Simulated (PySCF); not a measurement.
H4As2F4Ga2, singlet, at a GFN2-xTB geometry (such geometries of metal compounds can be far from the true shape). Base run: HF/3-21G (PySCF).

The PySCF input:
```python
from pyscf import gto, scf

mol = gto.M(
    atom='''
Ga    1.26531324    1.17305256    0.54146804
Ga   -0.96081441   -1.08955435   -0.41090801
As    0.32204040    3.33058346    0.07443057
H    -0.22281434    3.36374378    1.48172250
H    -0.90975277    2.61474262   -0.38571392
F     2.73892581    0.41405079    1.17682113
F     0.72150626   -0.11475080   -1.06864127
As   -0.84601771   -3.47434229   -0.41827585
H    -1.55210633   -3.47678547    0.91491276
H     0.47260851   -3.35986031    0.28907711
F    -0.19809595   -0.14818381    1.27370445
F    -2.14413035    0.18374569   -0.82638047
''',
    basis='3-21g',
    verbose=4,
)

mf = scf.RHF(mol)
mf.kernel()
```

Each row names what was changed in the base input (with any setting that the change needs).

| change | ΔE vs base (mEh) | fitting functions | dipole (D) |
|---|---|---|---|
| base | 0.000 | - | 1.05 |
| auxbasis = cc-pvqz-jkfit | 1.277 | 1500 | 1.05 |
| auxbasis = even-tempered beta=2.0 | 1.577 | 1132 | 1.07 |
| auxbasis = cc-pvtz-ri | -10184.1 | 1108 | 1.01 |
| auxbasis = def2-universal-jkfit | 4.090 | 1444 | 1.05 |
| auxbasis = even-tempered beta=1.6 | 1.427 | 1646 | 1.07 |
| auxbasis = cc-pvdz-jkfit | 2216.0 | 1056 | 1.06 |
| auxbasis = def2-universal-jfit | 80465.1 | 472 | 0.95 |
| auxbasis = default (with mf = mf.density_fit()) | 4.090 | 1444 | 1.05 |
| auxbasis = cc-pvtz-jkfit | 1.211 | 1264 | 1.05 |

A fitting set is made for a task (jfit for Coulomb, jkfit for Coulomb and exchange, ri for correlation) and for a family of orbital bases.
